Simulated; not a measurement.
Reaction (formal exchange of groups at a B–C bond): `B[C@@H]1C[Si@@H]1F` + `C=[CH][SnH3]` → `B[C](=C)[SnH3]` + `F[SiH]1CC1`

Computed with an electronic-structure code on PBE0-D4/def2-TZVP structures; ΔE is electronic, products minus reactants. CCSD(T)/CBS adds triple-zeta CCSD(T) − MP2 to the extrapolated MP2 energy (def2 sets, frozen cores). Functionals use def2-TZVPP. B3LYP here is the variant with VWN-RPA as its local correlation; programs differ in this. Elements past krypton have def2 core potentials. For Sn outer-core shells are correlated without core-valence functions, which leaves a few kJ/mol of doubt a bond.

(1) Is it downhill or uphill in electronic energy at CCSD(T)/CBS, and by how much? (Best estimate.)

(2) What do these levels give: B3LYP-D4, r2SCAN, B3LYP, CCSD/def2-TZVPP, CCSD(T)/def2-TZVPP, CCSD/CBS(def2)? (Estimate.)

Largest T1 diagnostic among the species: 0.013.

Answers

(1) Computed: Uphill: ΔE = +27.9 kJ/mol.

(2) Computed: B3LYP-D4 25.8, r2SCAN 32.6, B3LYP 25.6, CCSD/def2-TZVPP 25.8, CCSD(T)/def2-TZVPP 27.5, CCSD/CBS(def2) 26.1 kJ/mol.

In def2-TZVPP, CCSD(T) changes the Hartree–Fock value by +13.3 kJ/mol (the triples alone add +1.8 kJ/mol) and MP2 changes it by +13.8 kJ/mol.

Wall-clock times of runs on species here (9 to 11 atoms): PBE0-D4/def2-TZVPP single point (4 runs), 1.6 to 4.6 s each; CCSD(T)/def2-TZVPP single point (4 runs), 27 s to 3.3 min each. They ran on 2 to 4 threads of various Arm Neoverse and Intel Xeon processors (where recorded). Some hosts were shared, so the times are rough. The program was a development build.
